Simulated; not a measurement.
The same group exchange along the group B, Al, Ga, In.

Gas-phase electronic energies from the program, PBE0-D4/def2-TZVP geometries. CBS: MP2 limit from def2 TZ/QZ plus the TZ coupled-cluster correction, frozen cores. This one scheme is used for every species. def2 core potentials past Kr. For Ga, In, Se outer-core shells are correlated without core-valence functions, which leaves a few kJ/mol of doubt a bond. Scalar relativity is left out up to krypton. One conformer a species, not always the lowest.

```csv
reaction,MP2/CBS(def2) (kJ/mol),HF/CBS(def2) (kJ/mol),CCSD/CBS(def2) (kJ/mol)
`B[Se]C` + `CC=S` → `C[Se]CC=S` + BH₃,127,134,135
`C[Se][AlH2]` + `CC=S` → `C[Se]CC=S` + `[AlH3]`,150,171,159
`C[Se][GaH2]` + `CC=S` → `C[Se]CC=S` + `[GaH3]`,144,161,151
`C[Se][InH2]` + `CC=S` → `C[Se]CC=S` + `[InH3]`,150,164,154
```

Give the CCSD(T)/CBS values in the same order. (Estimate.)

The program gave: 134, 155, 148, 151 kJ/mol.

Largest T1 diagnostic: 0.016, for `CC=S`.

Wall times of runs on species here: PBE0-D4/def2-TZVP vibrational analysis (9 runs), 3.5 s to 7.5 min each. They ran on 2 to 4 threads of AMD EPYC or Arm Neoverse V1 (where recorded). Some shared hosts; development build.
